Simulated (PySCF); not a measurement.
## Vertical excitation energies

Species: C₇H₉PSi.
Structure used (PBE0-D3(BJ)/def2-SVP), in Å, numbered top down from 1:
```xyz
18
C7H9PSi angstrom
C      0.2152    3.1609   -0.1571
C      0.1716    2.0135    0.2434
P      0.1192    0.4146    0.9795
C      1.3952   -0.5296    0.0922
C      2.8539   -0.2610    0.2072
C      0.7824   -1.5555   -0.5545
C     -0.6687   -1.5189   -0.5206
C     -1.2262   -0.4661    0.1452
Si    -3.0456   -0.1221    0.3312
H      0.2479    4.1709   -0.5241
H      3.2078   -0.3911    1.2429
H      3.0871    0.7769   -0.0820
H      3.4312   -0.9376   -0.4394
H      1.3317   -2.3482   -1.0718
H     -1.2666   -2.2974   -1.0063
H     -3.4744   -0.1941    1.7618
H     -3.3833    1.2420   -0.1778
H     -3.7977   -1.1434   -0.4600
```

Computed, not measured: PySCF, TDDFT PBE0/def2-SVPD, vertical, gas phase, core orbitals frozen in the response.

```
state  E (eV)  E (hartree)       f  main configurations (H = HOMO, L = LUMO)
   S1    4.33       0.1590   0.045                               H-1→L (95%)
   S2    4.33       0.1593   0.109                                 H→L (91%)
   S3    5.01       0.1841   0.027                             H-1→L+1 (82%)
   S4    5.22       0.1919   0.011                               H→L+1 (88%)
   S5    5.51       0.2026   0.017                               H-2→L (93%)
   S6    5.70       0.2096  0.0013                               H→L+2 (96%)
   S7    5.95       0.2187   0.048              H-1→L+2 (66%), H-2→L+1 (26%)
   S8    6.10       0.2240   0.012                  H-3→L (68%), H→L+4 (25%)
   S9    6.29       0.2311  0.0005                               H→L+3 (93%)
  S10    6.40       0.2350  0.0010                   H-4→L (81%), H-6→L (9%)
```

Triplets (Tamm–Dancoff): T1 2.79 eV, H→L (95%); T2 3.57 eV, H-1→L (94%); T3 4.47 eV, H-1→L+1 (86%); T4 4.61 eV, H-1→L+2 (37%), H-2→L+1 (22%), H→L+1 (17%).

The lowest singlet lies at 4.33 eV (286 nm, ultraviolet) and is of moderate strength; its leading configuration is HOMO-1→LUMO (95%). The most intense listed level is S2 at 4.33 eV (286 nm, f = 0.109), 0.01 eV above S1. S1/S2 lie within about 0.01 eV of each other. Löwdin shares by element: HOMO carbon 75% or more (atoms not listed hold the other 25%); LUMO carbon 54% or more, phosphorus 13% (atoms not listed hold the other 33%). The oscillator strengths of these states sum to 0.272; summed over the whole spectrum of an exact calculation they would give the number of electrons, 80 (Thomas–Reiche–Kuhn). Weighted by f, the mean energy of these states is 4.89 eV. The listed states span 2.07 eV, and the widest gap between neighbours is 0.68 eV (S2 to S3). No computed singlet lies in the visible range (380 to 750 nm); the lowest, at 286 nm, stands 1.07 eV above its violet end (3.26 eV); a Tamm–Dancoff triplet lies at 444 nm, without intensity as long as spin–orbit coupling is left out. The vertical ionisation energy (ΔSCF) is 8.30 eV, 1.91 eV above S10. Singlets were solved by full linear response, triplets in the Tamm–Dancoff approximation.

Hardware: one thread, Arm Neoverse V1 (aarch64), on a shared host. Cost: 5.2 min of wall time, 1.0 GiB resident at most.

One conformer stands for the species.
